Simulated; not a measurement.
Cost and result for the atomization energy of `N=[C](N)[GeH3]` (10 atoms, 9 bonds).

```xyz
10

N    -1.076    0.729   -1.144
C    -0.446   -0.003   -0.316
N    -0.761   -1.277    0.071
Ge    1.227    0.760    0.403
H    -1.919    0.274   -1.503
H    -1.665   -1.651   -0.175
H    -0.332   -1.665    0.893
H     0.970    2.204    0.840
H     2.310    0.709   -0.682
H     1.693   -0.079    1.612
```

Charge 0, multiplicity 1. Correlated methods include outer-core shells of Ge, which these sets cover unevenly. Scalar relativity is left out up to krypton. Geometry: relaxed with PBE0-D4/def2-TZVP. It is one conformer, not always the lowest. Program: an electronic-structure code. All runs use 4 threads of an Arm Neoverse V1 on a shared host. Times are those of one run each, without the atoms' runs, and a repeat can differ threefold. Electronic energies, without spin–orbit coupling; frozen cores. CCSD(T)/CBS adds CCSD(T) − MP2 in def2-TZVPP to the MP2 limit, and its time is that of the two runs behind it. T1 = 0.013. With those shells the extrapolation isn't a true limit. B3LYP takes the VWN-RPA correlation (the form of Gaussian; ORCA's B3LYP/G).

CCSD(T)/CBS is a level of theory with its own doubt, some kJ/mol a heavy atom from the limit and from the frozen cores, so smaller differences don't rank the functionals.

```
                             level  functions  wall time  atomization (kJ/mol)  difference from CCSD(T)/CBS  per bond
   PBE-D4/def2-TZVPP (with forces)        225      2.2 s                3437.5                         90.8      10.1
                PBE0-D4/def2-TZVPP        225      2.6 s                3348.4                          1.7       0.2
 B3LYP-D4/def2-TZVPP (with forces)        225      3.9 s                3364.3                         17.6       1.9
r2SCAN-D4/def2-TZVPP (with forces)        225      4.2 s                3340.8                         -5.9      -0.7
                 B2PLYP/def2-TZVPP        225      4.7 s                3314.8                        -31.9      -3.5
                ωB97X-V/def2-TZVPP        225        7 s                3371.3                         24.6       2.7
  ωB97M-V/def2-TZVPP (with forces)        225       10 s                3352.9                          6.2       0.7
                    MP2/def2-QZVPP        440       20 s                3334.2                        -12.5      -1.4
                CCSD(T)/def2-TZVPP        225      2 min                3249.6                        -97.1     -10.8
                 CCSD(T)/CBS(def2)          –    2.4 min                3346.7                          0.0       0.0
```

From PBE to PBE0 (25 % exact exchange), in def2-TZVPP and without D4, the atomization energy moves by −86.3 kJ/mol: exact exchange takes away binding that semilocal exchange gives to molecules. In def2-TZVPP, CCSD(T) changes the Hartree–Fock value by +1028.4 kJ/mol (the triples alone add +61.9 kJ/mol) and MP2 changes it by +1055.7 kJ/mol; breaking electron pairs costs correlation energy, which Hartree–Fock lacks. The D4 term adds +29.3 kJ/mol with B3LYP and +15.2 kJ/mol with PBE0; it sums over pairs of atoms, weighted by their polarisabilities, and B3LYP, whose exchange is more repulsive, gets the larger term.

For some Ge, Se and Sn compounds the MP2-based and the directly extrapolated limit differ by 10 to 25 kJ/mol.
